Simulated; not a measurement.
A barrier at the coupled-cluster level

Start structure (GaNH6, singlet), relaxed at PBE0-D4/def2-TZVP:

| atom | x (Å) | y (Å) | z (Å) |
| --- | --- | --- | --- |
| Ga1 | -0.7625 | 0.2466 | -0.7887 |
| H2 | -0.1257 | -0.5690 | -1.9847 |
| H3 | -0.5906 | 1.8187 | -0.7888 |
| H4 | -2.0358 | -0.3600 | -0.0727 |
| H5 | 1.6168 | 0.0937 | 0.4405 |
| N6 | 0.6965 | -0.2252 | 0.7204 |
| H7 | 0.7411 | -1.2258 | 0.8748 |
| H8 | 0.4600 | 0.2210 | 1.5990 |

The step: GaH₃ + NH₃ → GaNH₄ ([NH2][GaH2]) + H₂; bonds formed: H2–H5; dative contacts that become bonds: Ga1–N6; bonds broken: Ga1–H2, H5–N6. Computed with an electronic-structure code (basis: def2-TZVPP and def2-QZVPP); correlated methods freeze the cores. Filled d shells of the heavier atoms are correlated. The def2 sets are not built for correlating such inner shells, so the correlated values are less sure here. Extrapolation: Hartree–Fock as exp(−7.88 √X), correlation as X^−2.97. Energies below are by CCSD(T) at an estimated basis limit (MP2 extrapolated from triple and quadruple zeta, plus CCSD(T) − MP2 in triple zeta).

(1) What are the electronic barrier and the energy of the step, from the start structure to the end structure? (To be estimated.)

The T1 diagnostic stays at or below 0.014.

Results:

(1) By the calculation: Barrier 162.1 kJ/mol; step energy 56.4 kJ/mol (uphill); reverse barrier, their difference, 105.7 kJ/mol. Barrier and step energy count from the start structure, the reverse barrier from the end structure.

The saddle point: One imaginary mode of 1301i cm⁻¹.
| pair | start (Å) | saddle (Å) | end (Å) |
| --- | --- | --- | --- |
| Ga1–N6 | 2.15 | 1.98 | 1.81 |
| H2–H5 | 3.06 | 0.99 | 0.75 |
| Ga1–H2 | 1.58 | 1.87 | 3.12 |
| H5–N6 | 1.01 | 1.43 | 3.34 |

Zero-point energy (harmonic, PBE0-D4): ZPE is 154.3 kJ/mol at the start and 138.8 kJ/mol at the saddle, so the barrier goes from 162.1 to 146.6 kJ/mol.

First-order rate constant out of the start structure at 898 K by transition-state theory, with harmonic vibrational free energies alone and no tunnelling: ΔA‡ = 159.0 kJ/mol, so k = (kB T/h) exp(−ΔA‡/kB T) ≈ 10^4 s⁻¹ (an order of magnitude at best: rotation, the number of equivalent paths and anharmonicity are left out).

The step is the kind of exchange with an N–H group that builds nitride films in atomic layer and chemical vapour deposition.

Labels in which every atom is bracketed show which atoms are joined, not bond orders.

For scale, one of the runs: CCSD(T)/def2-TZVPP, 163 basis functions, launched by `dft run in.yaml --threads 2 --pin off --events-out ev --progress --plain --max-ram 4352MiB`. The run took 17 s on 2 CPU threads of an Intel Xeon Platinum 8488C (shared host), with 1.3 GiB of host memory at its peak.
